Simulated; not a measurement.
Harmonic frequencies (cm⁻¹) at PBE0-D4/def2-TZVP from the program: 164, 170, 190, 455, 608, 740, 771, 781, 1565, 3560, 3651, 3915.

Each molecule was computed in one conformer, which needn't be the lowest.

(1) Which molecule is it?
A. `C[S][Zn][Cl]`
B. `[SiH3][O][Zn][Cl]`
C. `[NH2][Zn][OH]`
D. `C[O][ZnH]`

Answers

(1) C.

Wall-clock times of runs on species here: PBE0-D4/def2-TZVP vibrational analysis (4 runs), 54 to 87 s each. They ran on 2 to 4 threads of various AMD EPYC, Arm Neoverse and Intel Xeon processors (where recorded). Some shared hosts; development build.
